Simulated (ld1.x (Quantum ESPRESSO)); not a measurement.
# Building the PAW potential for silicon (LDA (PZ), scalar-relativistic).

silicon (Si), PAW, made with ld1.x (Quantum ESPRESSO) 7.5 (LDA (PZ), scalar-relativistic). Core [Ne], reference 3s1.75 3p2.25. Waves: 3s (bound): rcut 1.40, rcutus 1.70 bohr; 3s channel at 0.4 Ry: rcut 1.40, rcutus 1.70 bohr; 3p (bound): rcut 1.35, rcutus 1.65 bohr; 3p channel at 0.25 Ry: rcut 1.35, rcutus 1.65 bohr. Local part: all-electron potential smoothed inside 1.25 bohr (lloc = -1). Core correction: a·sin(br)/r model core, default radius (core density twice the valence density). Augmentation charge: GAUSS, radius 1.40 bohr.

All-electron outer shells of the reference configuration (LDA (PZ), scalar-relativistic, ld1.x):

```
shell  level (eV)  outermost node (bohr)  outermost maximum (bohr)
   2s     -139.15                   0.15                      0.45
   2p      -96.01                      –                      0.39
   3s      -11.08                   0.72                      1.77
   3p       -4.32                   0.72                      2.14
```

Q: Does this generation succeed?

A: No. ld1.x (Quantum ESPRESSO) 7.5 stopped with "new_paw_hamiltonian: negative rho": the spherical valence density built from the smooth waves and the augmentation charge turned negative at some radius.

Time and hardware: the calculation behind this lasted 0.14 s of wall time on one thread (processor not recorded).
